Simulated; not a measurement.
Th, 90 electrons, occupied as [Rn] 6d2 7s2.

Calculated with a radial shooting solver on a logarithmic mesh with Libxc functionals: scalar-relativistic Kohn-Sham, LDA (Slater exchange, Perdew-Wang correlation), spin-polarised, spherical densities, point nucleus; open shells are filled with parallel spins first (spin-orbit coupling, left out, can overturn this in heavy ions); hard spherical wall at 15 bohr.

Energy parts (hartree):
| part | energy |
|---|---|
| total | -26434.2705 |
| kinetic | 30840.7847 |
| electron-nucleus | -66708.5794 |
| Hartree | 9873.7338 |
| exchange-correlation | -440.2096 |

Orbitals (lengths in bohr, moments of r in powers of bohr; r(max) is where P^2 peaks; r(90%) holds 90 % of the orbital's charge):
1s up: occ. 1; eigenvalue (hartree) -4041.740; r(90%) 0.0260; <r^4> 2.197e-07; r(max) 0.008444
1s down: occ. 1; eigenvalue (hartree) -4041.740; r(90%) 0.0260; <r^4> 2.197e-07; r(max) 0.008444
2s up: occ. 1; eigenvalue (hartree) -749.5171; r(90%) 0.0924; <r^4> 0.00003043; r(max) 0.04994
2s down: occ. 1; eigenvalue (hartree) -749.5162; r(90%) 0.0924; <r^4> 0.00003043; r(max) 0.04994
2p up: occ. 3; eigenvalue (hartree) -627.1652; r(90%) 0.0897; <r^4> 0.00002717; r(max) 0.04244
2p down: occ. 3; eigenvalue (hartree) -627.1643; r(90%) 0.0897; <r^4> 0.00002717; r(max) 0.04244
3s up: occ. 1; eigenvalue (hartree) -187.8384; r(90%) 0.224; <r^4> 0.001077; r(max) 0.1412
3s down: occ. 1; eigenvalue (hartree) -187.8379; r(90%) 0.224; <r^4> 0.001077; r(max) 0.1412
3p up: occ. 3; eigenvalue (hartree) -153.6994; r(90%) 0.234; <r^4> 0.001266; r(max) 0.1435
3p down: occ. 3; eigenvalue (hartree) -153.6989; r(90%) 0.234; <r^4> 0.001266; r(max) 0.1435
3d up: occ. 5; eigenvalue (hartree) -123.1157; r(90%) 0.220; <r^4> 0.0009749; r(max) 0.1171
3d down: occ. 5; eigenvalue (hartree) -123.1150; r(90%) 0.220; <r^4> 0.0009749; r(max) 0.1171
4s up: occ. 1; eigenvalue (hartree) -47.19371; r(90%) 0.475; <r^4> 0.02210; r(max) 0.3149
4s down: occ. 1; eigenvalue (hartree) -47.19281; r(90%) 0.475; <r^4> 0.02210; r(max) 0.3149
4p up: occ. 3; eigenvalue (hartree) -36.03538; r(90%) 0.515; <r^4> 0.03048; r(max) 0.3357
4p down: occ. 3; eigenvalue (hartree) -36.03448; r(90%) 0.515; <r^4> 0.03048; r(max) 0.3357
4d up: occ. 5; eigenvalue (hartree) -24.48720; r(90%) 0.549; <r^4> 0.03871; r(max) 0.3391
4d down: occ. 5; eigenvalue (hartree) -24.48616; r(90%) 0.549; <r^4> 0.03871; r(max) 0.3391
4f up: occ. 7; eigenvalue (hartree) -12.11423; r(90%) 0.576; <r^4> 0.04688; r(max) 0.2959
4f down: occ. 7; eigenvalue (hartree) -12.11313; r(90%) 0.576; <r^4> 0.04687; r(max) 0.2959
5s up: occ. 1; eigenvalue (hartree) -10.41143; r(90%) 0.984; <r^4> 0.4136; r(max) 0.6590
5s down: occ. 1; eigenvalue (hartree) -10.40864; r(90%) 0.984; <r^4> 0.4136; r(max) 0.6590
5p up: occ. 3; eigenvalue (hartree) -7.00062; r(90%) 1.12; <r^4> 0.6842; r(max) 0.7324
5p down: occ. 3; eigenvalue (hartree) -6.99786; r(90%) 1.12; <r^4> 0.6839; r(max) 0.7324
5d up: occ. 5; eigenvalue (hartree) -3.34151; r(90%) 1.35; <r^4> 1.461; r(max) 0.8346
5d down: occ. 5; eigenvalue (hartree) -3.33841; r(90%) 1.35; <r^4> 1.456; r(max) 0.8347
6s up: occ. 1; eigenvalue (hartree) -1.70018; r(90%) 2.18; <r^4> 9.878; r(max) 1.410
6s down: occ. 1; eigenvalue (hartree) -1.68714; r(90%) 2.17; <r^4> 9.709; r(max) 1.407
6p up: occ. 3; eigenvalue (hartree) -0.87056; r(90%) 2.71; <r^4> 23.62; r(max) 1.678
6p down: occ. 3; eigenvalue (hartree) -0.84886; r(90%) 2.69; <r^4> 23.11; r(max) 1.671
6d up: occ. 2; eigenvalue (hartree) -0.12918; r(90%) 4.81; <r^4> 234.1; r(max) 2.440
6d down: occ. 0; eigenvalue (hartree) -0.10107; r(90%) 5.04; <r^4> 285.9; r(max) 2.433
7s up: occ. 1; eigenvalue (hartree) -0.17706; r(90%) 5.79; <r^4> 486.2; r(max) 3.475
7s down: occ. 1; eigenvalue (hartree) -0.15445; r(90%) 6.03; <r^4> 565.3; r(max) 3.535
7p up: occ. 0; eigenvalue (hartree) -0.05295; r(90%) 8.29; <r^4> 1924; r(max) 4.807
7p down: occ. 0; eigenvalue (hartree) -0.04231; r(90%) 8.71; <r^4> 2298; r(max) 5.027
7d up: occ. 0; eigenvalue (hartree) 0.03898; r(90%) 11.8; <r^4> 8332; r(max) 8.758
7d down: occ. 0; eigenvalue (hartree) 0.04186; r(90%) 11.8; <r^4> 8698; r(max) 8.975

The highest occupied level is 6d up at -3.515 eV. The density falls to 0.001 e/bohr^3 at r = 5.45 bohr. The pressure on the wall is 0.000113 GPa. Spin moment in Bohr magnetons: 2.

Run time: the run behind this took 0.33 s on one thread (processor not recorded).
